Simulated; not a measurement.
A set of 12 reactions (atomization), with CCSD(T)/CBS values in kJ/mol:

```tsv
reaction	ΔE
`Oc1ccco1` → 4 C• + 4 H• + 2 O•	4575.3
`CN[BH][SnH3]` → B• + C• + 8 H• + N• + Sn•	3925.1
`C[Si](O)(Cl)Cl` → C• + 2 Cl• + 4 H• + O• + Si•	3391.4
`NC(N)(F)S` → C• + F• + 5 H• + 2 N• + S•	3481.6
`CBCCCl` → B• + 3 C• + Cl• + 8 H•	4880.3
`c1ccc2c(c1)Cc1ccccc1-2` → 13 C• + 10 H•	11634.6
`BC(C)CC` → B• + 4 C• + 11 H•	6140.1
`CC(N)C=N` → 3 C• + 8 H• + 2 N•	5024.9
`[SiH3][B](Cl)[GaH2]` → B• + Cl• + Ga• + 5 H• + Si•	2464.6
`OC(Cl)[SiH2]Cl` → C• + 2 Cl• + 4 H• + O• + Si•	3010.1
`CN(C)CCCN` → 5 C• + 14 H• + 2 N•	8018.5
`C/C(O)=C/N` → 3 C• + 7 H• + N• + O•	4763.0
```

Gas-phase electronic energies from the program, PBE0-D4/def2-TZVP geometries. CCSD(T)/CBS adds triple-zeta CCSD(T) − MP2 to the extrapolated MP2 energy (def2 sets, frozen cores). This one scheme is used for every species, atoms too. For atomizations the MP2-based limit and the directly extrapolated one differ by several kJ/mol either way, and by 10 to 25 for some Ge, Se and Sn compounds, so smaller differences from it don't rank the levels. DFT in def2-TZVPP. Open shells (•) are unrestricted, without spin–orbit coupling. Spin–orbit coupling would lower the free atoms: a little for B, C, Cl, F, O, S, Si; clearly for Ga; strongly for Sn. def2 core potentials past Kr. Bonds to Ga, Sn are less sure, by a few kJ/mol each and by 10 to 20 or more in all where they break to atoms, as the def2 sets lack core-valence functions. Scalar relativity is left out up to krypton. One conformer a species, not always the lowest.

(1) Give the mean, mean absolute and largest difference (level minus CCSD(T)/CBS, kJ/mol) for: B97M-V, r2SCAN0-D4, ωB97M-V, PBE-QIDH, PBE, revPBE, r2SCANh, LC-ωPBE, HF/def2-SVP, HF/def2-TZVPP, SCS-MP2/def2-TZVPP, HF/def2-QZVPP, HF/CBS(def2), MP2/CBS(def2). (Estimate.)

The largest T1 diagnostic in the set is 0.015, for `[SiH3][B](Cl)[GaH2]` (customary mark 0.02).

CCSD(T)/CBS is a level of theory with its own doubt, and the functionals carry their triple-zeta basis error, so these figures describe this set and don't rank the functionals.

Answers

(1) The calculation gave: 
```tsv
level	mean	mean absolute	largest
B97M-V	25.8	25.8	117.2
r2SCAN0-D4	-47.0	47.2	-92.0
ωB97M-V	26.5	26.5	77.5
PBE-QIDH	-2.9	35.9	158.5
PBE	110.8	114.4	448.9
revPBE	-80.0	80.0	-149.4
r2SCANh	-12.4	27.8	64.5
LC-ωPBE	3.7	23.1	100.8
HF/def2-SVP	-1334.6	1334.6	-2743.1
HF/def2-TZVPP	-1387.0	1387.0	-2964.4
SCS-MP2/def2-TZVPP	-70.3	70.3	-118.1
HF/def2-QZVPP	-1381.4	1381.4	-2955.7
HF/CBS(def2)	-1380.5	1380.5	-2954.3
MP2/CBS(def2)	91.8	93.5	385.7
```

Wall times of runs on species here (9 to 23 atoms): LC-wPBE/def2-TZVPP single point (12 runs), 1.4 to 6.5 s each on 2 to 4 threads, plus one NVIDIA H100 GPU for 2 of the runs; CCSD(T)/def2-SVP single point (12 runs), 1.7 to 7.5 s each on 2 to 4 threads, plus one NVIDIA H100 GPU for 2 of the runs; MP2/def2-QZVPP single point (12 runs), 5 to 45 s each on 2 to 4 threads, plus one NVIDIA H100 GPU for 2 of the runs; CCSD(T)/def2-TZVPP single point (12 runs), 13 s to 9.9 min each on 2 to 4 threads, plus one NVIDIA H100 GPU for 2 of the runs. They ran on various AMD EPYC, Arm Neoverse and Intel Xeon processors. The hosts and some GPUs were shared, and the program was a development build.
